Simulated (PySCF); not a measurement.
Spectra and structures to be paired. Method: TDDFT CAM-B3LYP/def2-SVPD, vertical, gas phase, core orbitals frozen in the response in PySCF. Geometries: GFN2-xTB; one conformer of each isolated species. Triplets are in the Tamm–Dancoff approximation.

A. `C=CS[SiH2]C(F)(F)F`
B. `CSc1ccccc1F`
C. `C[C@H](CF)C[SiH](F)F`
D. `C#Cc1pcc([SiH3])s1`

Lowest singlet levels (six at most, fewer where fewer were computed) with oscillator strengths:

1. 4.13 eV (f 0.232); 4.71 eV (f 0.002); 4.74 eV (f 0.059); 5.01 eV (f 0.005); 5.33 eV (f 0.001); 5.80 eV (f 0.000); T1 2.46 eV
2. 8.44 eV (f 0.015); 8.68 eV (f 0.055); 8.94 eV (f 0.019); 9.20 eV (f 0.028); 9.32 eV (f 0.026); 9.40 eV (f 0.075); T1 8.04 eV
3. 5.00 eV (f 0.049); 5.45 eV (f 0.228); 5.58 eV (f 0.003); 6.06 eV (f 0.016); 6.18 eV (f 0.001); 6.40 eV (f 0.160); T1 3.85 eV
4. 5.24 eV (f 0.002); 5.96 eV (f 0.283); 6.13 eV (f 0.002); 6.67 eV (f 0.000); 6.88 eV (f 0.009); 7.35 eV (f 0.001); T1 3.97 eV

Task: Which spectrum belongs to which structure?

Result: 1 = D, 2 = C, 3 = B, 4 = A.
- A: S1 at 5.24 eV, HOMO→LUMO (88%); Löwdin shares by element: HOMO sulfur 48%, carbon 39% or more, silicon 6%; LUMO silicon 30%, sulfur 25%, hydrogen 21% or more (atoms not listed hold the other 25%); HOMO -8.31 and LUMO 0.37 eV; point group Cs, 1 of its 6 listed states under f = 0.0005.
- B: S1 at 5.00 eV, HOMO→LUMO (60%), HOMO→LUMO+1 (21%), HOMO-1→LUMO (8%); Löwdin shares by element: HOMO sulfur 44%, carbon 31% or more (atoms not listed hold the other 26%); LUMO carbon 69% or more (atoms not listed hold the other 31%); HOMO -7.43 and LUMO 0.53 eV.
- C: S1 at 8.44 eV, HOMO→LUMO+1 (72%); Löwdin shares by element: HOMO carbon 38% or more, silicon 20%, hydrogen 10% or more (atoms not listed hold the other 32%); LUMO carbon 36% or more, hydrogen 8% or more (atoms not listed hold the other 56%); HOMO -10.38 and LUMO 1.10 eV.
- D: S1 at 4.13 eV, HOMO→LUMO (94%); Löwdin shares by element: HOMO carbon 51% or more, phosphorus 21% (atoms not listed hold the other 28%); LUMO carbon 29% or more, phosphorus 24%, sulfur 17% (atoms not listed hold the other 30%); HOMO -7.82 and LUMO -1.16 eV; point group Cs, 1 of its 6 listed states under f = 0.0005.

Cost: 4 timed runs behind this (TDDFT CAM-B3LYP/def2-SVPD; inputs of 13 to 17 atoms) took 42 s to 2.2 min of wall time each, on one thread of Arm Neoverse N1 (where recorded). Some hosts were shared with other jobs, which can slow a run.
